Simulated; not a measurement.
Reactions of `COC(=N)[SiH2]F`.

Calculated with an electronic-structure code (gas phase, PBE0-D4/def2-TZVP geometries, no zero-point term in ΔE). CBS: MP2 limit from def2 TZ/QZ plus the TZ coupled-cluster correction, frozen cores. This one scheme is used for every species. DFT in def2-TZVPP. Elements past krypton have def2 core potentials. For Sn outer-core shells are correlated without core-valence functions, which leaves a few kJ/mol of doubt a bond. One conformer a species, not always the lowest.

```
                                                                        reaction  PBE-D4 (eV)  ωB97M-V (eV)  CCSD/CBS(def2) (eV)
`COC(=N)[SiH2]F` + `[OH][SnH]1[CH2][S]1` → `F[SiH2][SnH]1[CH2][S]1` + `COC(=N)O`        -0.11          0.00                 0.07
               `COC(=N)[SiH2]F` + `OC[SiH2]Cl` → `F[SiH2]C[SiH2]Cl` + `COC(=N)O`        -1.03         -1.12                -1.09
                     `COC(=N)[SiH2]F` + `OC(F)Cl` → `F[SiH2]C(F)Cl` + `COC(=N)O`         0.10          0.06                 0.07
                                 `COC(=N)[SiH2]F` + `BB` → `BB[SiH2]F` + `COC=N`        -0.13         -0.01                -0.02
               `COC(=N)[SiH2]F` + `CO[SiH](O)F` → `CO[SiH](F)O[SiH2]F` + `COC=N`        -1.22         -1.39                -1.45
                       `COC(=N)[SiH2]F` + `BC(C)F` → `BC(F)[SiH2]F` + `COC(C)=N`        -0.25         -0.24                -0.20
                 `COC(=N)[SiH2]F` + `[F][SnH3]` → `F[SiH2]F` + `CO[C](=N)[SnH3]`        -0.59         -0.68                -0.73
                 `COC(=N)[SiH2]F` + `CN[SiH2]O` → `CN([SiH2]O)[SiH2]F` + `COC=N`        -0.79         -0.90                -0.92
                             `COC(=N)[SiH2]F` + `C=N` → `C=NC(=N)OC` + `F[SiH3]`         0.14          0.14                 0.15
             `COC(=N)[SiH2]F` + `CN[SiH](O)O` → `CN([SiH2]F)[SiH](O)O` + `COC=N`        -0.76         -0.86                -0.85
```

**Question.** Give the CCSD(T)/CBS values in the same order. (An estimate is asked.)

**Answer.** The program gave: 0.09, -1.07, 0.09, -0.01, -1.41, -0.20, -0.73, -0.91, 0.15, -0.85 eV.

Largest T1 diagnostic: 0.014, for `[OH][SnH]1[CH2][S]1`.

Wall-clock times of runs on species here (5 to 15 atoms): PBE-D4/def2-TZVPP single point (26 runs), 0.55 to 9.5 s each on 2 to 4 threads, plus one NVIDIA H100 GPU for 3 of the runs; PBE0-D4/def2-TZVP vibrational analysis (20 runs), 4.1 s to 3.3 min each on 2 to 4 threads, plus one NVIDIA H100 GPU for one of the runs. They ran on various AMD EPYC, Arm Neoverse and Intel Xeon processors (where recorded). Some hosts and some GPUs were shared, and the program was a development build.
